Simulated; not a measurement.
Au3+, 76 electrons, occupied as [Kr] 4d10 4f14 5s2 5p4 5d8 6p2 (not the ground configuration).

All-electron calculation, scalar-relativistic Kohn-Sham, SCAN, spin-unpolarised, spherical densities, finite nucleus; meta-GGA in the generalised Kohn-Sham scheme; Fermi nuclear charge, rms radius 5.4371 fm. Program: a radial shooting solver on a logarithmic mesh with Libxc functionals.

Energy parts (eV):
part                       energy
total                  -517080.04
kinetic                 578279.83
electron-nucleus      -1282435.46
Hartree                 196908.21
exchange-correlation     -9832.61

Orbitals (lengths in bohr, moments of r in powers of bohr; r(90%) holds 90 % of the orbital's charge):
orbital  occ.  eigenvalue (eV)  r(90%)   <1/r>       <r^4>
1s          2        -80897.33  0.0308   95.71   4.252e-07
2s          2        -14347.99   0.110   22.47  0.00006222
2p          6        -12409.95   0.105   19.98  0.00005055
3s          2        -3441.286   0.269   8.335    0.002244
3p          6        -2875.858   0.277   7.598    0.002472
3d         10        -2270.112   0.260   7.142    0.001908
4s          2        -796.1526   0.583   3.564     0.05026
4p          6        -609.8868   0.628   3.222     0.06709
4d         10        -385.2329   0.683   2.888     0.09287
5s          2        -161.4931    1.30   1.484       1.247
4f         14        -136.7070   0.794   2.470      0.1772
5p          4        -110.5626    1.50   1.278       2.188
5d          8         -51.7131    2.00  0.9669       6.919
6p          2         -27.8239    3.67  0.4981       78.17

The highest occupied level is 6p at -27.824 eV. The density falls to 0.001 e/bohr^3 at r = 4.02 bohr. Summed over all electrons, <r^2> = 46.96 bohr^2, which gives a Langevin (diamagnetic) susceptibility term of -37.2 x 10^-6 cm^3/mol.

Time and hardware: the run behind this took 0.12 s on one thread (processor not recorded).
